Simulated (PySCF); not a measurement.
Cl2OTa, charge +1, singlet, geometry from GFN2-xTB of the parent state (such geometries of metal compounds can be far from the true shape) (the multiplicity is a formal guess) (core potentials on Ta); PBE0/def2-SV(P) (PySCF).

PySCF was given this input:
```python
from pyscf import gto, scf, dft

mol = gto.Mole()
mol.atom = '''
    Ta   -0.165742   -0.147869   -0.030046
    O    -1.421975   -1.268636   -0.257780
    Cl   -0.337427    1.938970   -0.715802
    Cl    1.718306   -0.706999    0.966132
'''
mol.basis = 'def2-sv(p)'
mol.ecp = {'Ta': 'def2-sv(p)'}
mol.charge = 1
mol.spin = 0
mol.verbose = 4
mol.build()

mf = dft.RKS(mol)
mf.xc = 'pbe0'
mf.kernel()
```

Question: Write the output that PySCF gives for this input, abridged.

Answer: 
```
PySCF version 2.14.0

[INPUT] verbose = 4
[INPUT] num. atoms = 4
[INPUT] num. electrons = 54
[INPUT] charge = 1
[INPUT] spin (= nelec alpha-beta = 2S) = 0
[INPUT] symmetry False subgroup None
[INPUT] Mole.unit = angstrom
[INPUT] Symbol           X                Y                Z      unit          X                Y                Z       unit  Magmom
[INPUT]  1 Ta    -0.165742000000  -0.147869000000  -0.030046000000 AA   -0.313206987338  -0.279431912313  -0.056778711139 Bohr   0.0
[INPUT]  2 O     -1.421975000000  -1.268636000000  -0.257780000000 AA   -2.687143305978  -2.397374591764  -0.487133600390 Bohr   0.0
[INPUT]  3 Cl    -0.337427000000   1.938970000000  -0.715802000000 AA   -0.637644617034   3.664122263748  -1.352669739416 Bohr   0.0
[INPUT]  4 Cl     1.718306000000  -0.706999000000   0.966132000000 AA    3.247127738197  -1.336034480341   1.825724880178 Bohr   0.0

nuclear repulsion = 221.468002508854
number of shells = 33
number of NR pGTOs = 146
number of NR cGTOs = 75
basis = def2-sv(p)
ecp = {'Ta': 'def2-sv(p)'}

******** <class 'pyscf.dft.rks.RKS'> ********
method = RKS
initial guess = minao
damping factor = 0
level_shift factor = 0
DIIS = <class 'pyscf.scf.diis.CDIIS'>
diis_start_cycle = 1
diis_space = 8
diis_damp = 0
SCF conv_tol = 1e-09
SCF conv_tol_grad = None
SCF max_cycles = 50
direct_scf = True
direct_scf_tol = 1e-13
XC library pyscf.dft.libxc version 7.1.2
    S. Lehtola, C. Steigemann, M. J. T. Oliveira, and M. A. L. Marques,  SoftwareX 7, 1–5 (2018)
XC functionals = pbe0
    C. Adamo and V. Barone,  J. Chem. Phys. 110, 6158 (1999)
    M. Ernzerhof and G. E. Scuseria,  J. Chem. Phys. 110, 5029 (1999)
radial grids:
    Treutler-Ahlrichs [JCP 102, 346 (1995); DOI:10.1063/1.469408] (M4) radial grids

becke partition: Becke, JCP 88, 2547 (1988); DOI:10.1063/1.454033
pruning grids: <function nwchem_prune>
grids dens level: 3
symmetrized grids: False
atomic radii adjust function: <function treutler_atomic_radii_adjust>
small_rho_cutoff = 0
Set gradient conv threshold to 3.16228e-05
Initial guess from minao.
tot grids = 75856
init E= -1039.36773603646
  HOMO = -0.558835959550327  LUMO = -0.468289486073031  gap/eV = 2.46390
cycle= 1 E= -1051.48490519255  delta_E= -12.1  |g|= 0.915  |ddm|= 7.97
  HOMO = -0.352088044831014  LUMO = -0.313908922408812  gap/eV = 1.03891
cycle= 2 E= -1050.13029549528  delta_E= 1.35  |g|= 2.57  |ddm|= 2.64
  HOMO = -0.554324411029787  LUMO = -0.332504629972999  gap/eV = 6.03602
cycle= 3 E= -1051.57052620586  delta_E= -1.44  |g|= 0.646  |ddm|= 1.98
  HOMO = -0.560347319957739  LUMO = -0.425534460546836  gap/eV = 3.66844
cycle= 4 E= -1051.66973615211  delta_E= -0.0992  |g|= 0.254  |ddm|= 0.853
  HOMO = -0.575027729351959  LUMO = -0.412289144909285  gap/eV = 4.42834
cycle= 5 E= -1051.68577133716  delta_E= -0.016  |g|= 0.0534  |ddm|= 0.258
  HOMO = -0.571072914186034  LUMO = -0.409135101481015  gap/eV = 4.40655
cycle= 6 E= -1051.68643686924  delta_E= -0.000666  |g|= 0.0133  |ddm|= 0.05
  HOMO = -0.571593449686035  LUMO = -0.40893604207646  gap/eV = 4.42613
cycle= 7 E= -1051.68647473249  delta_E= -3.79e-05  |g|= 0.0024  |ddm|= 0.00948
  HOMO = -0.571680283734864  LUMO = -0.408888788486145  gap/eV = 4.42978
cycle= 8 E= -1051.6864761328  delta_E= -1.4e-06  |g|= 0.000178  |ddm|= 0.00239
  HOMO = -0.571676640605644  LUMO = -0.40887108082265  gap/eV = 4.43016
cycle= 9 E= -1051.6864761559  delta_E= -2.31e-08  |g|= 6.49e-05  |ddm|= 0.000505
  HOMO = -0.571676621539439  LUMO = -0.408873004552593  gap/eV = 4.43011
cycle= 10 E= -1051.68647615944  delta_E= -3.54e-09  |g|= 2.33e-05  |ddm|= 0.000183
  HOMO = -0.57167674965636  LUMO = -0.408873936100607  gap/eV = 4.43009
cycle= 11 E= -1051.68647616008  delta_E= -6.46e-10  |g|= 4.23e-06  |ddm|= 0.000113
  HOMO = -0.571676931267213  LUMO = -0.408873445258052  gap/eV = 4.43011
Extra cycle  E= -1051.68647616009  delta_E= -5e-12  |g|= 4.21e-06  |ddm|= 1.32e-05
converged SCF energy = -1051.68647616009
```
